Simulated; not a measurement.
The numbers below are computed, except where a source is named.
Rn, configuration [Rn] (the NIST ground configuration).

Level of theory: scalar-relativistic Kohn-Sham, PBE, spin-polarised, spherical densities, finite nucleus; Fermi nuclear charge, rms radius 5.6915 fm; hard spherical wall at 6 bohr (a radial shooting solver on a logarithmic mesh with Libxc functionals).

Energy parts (hartree):
total: -23547.3576
kinetic: 26981.9273
electron-nucleus: -59063.9551
Hartree: 8954.1581
exchange-correlation: -419.4879

Orbitals (lengths in bohr, moments of r in powers of bohr; r(max) is where P^2 peaks):
orbital	occ.	eigenvalue (hartree)	r(max)	<r^2>	<1/r>
1s	2	-3621.682	0.009128	0.0003153	109.2
2s	2	-659.5428	0.05343	0.004753	25.70
2p	6	-559.5096	0.04490	0.004119	22.18
3s	2	-161.7367	0.1508	0.03048	9.515
3p	6	-133.4348	0.1519	0.03196	8.506
3d	10	-106.2524	0.1239	0.02651	7.949
4s	2	-38.53187	0.3375	0.1435	4.123
4p	6	-29.26081	0.3577	0.1654	3.679
4d	10	-19.05507	0.3622	0.1832	3.318
4f	14	-7.93211	0.3208	0.1963	2.951
5s	2	-7.37150	0.7199	0.6615	1.790
5p	6	-4.66581	0.8008	0.8522	1.543
5d	10	-1.67054	0.9349	1.329	1.220
5f	0	0.39401	3.518	11.75	0.3711
6s	2	-0.77738	1.649	3.928	0.6931
6p	6	-0.25870	2.068	6.580	0.5225
6d	0	0.18741	3.302	12.34	0.3511
7s	0	0.14818	3.881	14.63	0.3448

The highest occupied level is 6p at -7.040 eV. The electron density at the nucleus is 4.094e+06 e/bohr^3 (large components only). The pressure on the wall is 2.55 GPa. The density falls to 0.001 e/bohr^3 at r = 4.48 bohr.

Timing: the run behind this took 0.25 s on one thread (processor not recorded).
